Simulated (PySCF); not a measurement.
C₂H₇Si (SMILES C[SiH]C), doublet, geometry from GFN2-xTB.

PySCF was given this input:
```python
from pyscf import gto, scf, dft

mol = gto.M(
    atom='''
C    -1.56185121    0.49454230    0.03245206
Si   -0.00034788   -0.58210181    0.13677635
C     1.56896069    0.45505303   -0.12764603
H    -1.64262882    0.96231092   -0.94808898
H    -2.45903288   -0.09646820    0.18941523
H    -1.55484237    1.28825268    0.77435229
H    -0.06227941   -1.71333633   -0.79530449
H     1.56105374    0.92190253   -1.11191340
H     2.46231945   -0.15854174   -0.06224444
H     1.65762369    1.24773351    0.61007872
''',
    basis='cc-pvdz',
    spin=1,
    verbose=4,
)

mf = dft.UKS(mol)
mf.xc = 'blyp'
mf.kernel()
```

Task: Give the <S^2> at the level BLYP/cc-pVDZ in PySCF.

Result: 0.751

Task: Estimate the HOMO energy that BLYP/cc-pVDZ returns for this input.

Result: -4.05 eV

Task: Estimate the nuclear repulsion energy that BLYP/cc-pVDZ returns for this input.

Result: 104.7860 Eh

These values belong to the state on which the SCF converged, which isn't shown to be the lowest.
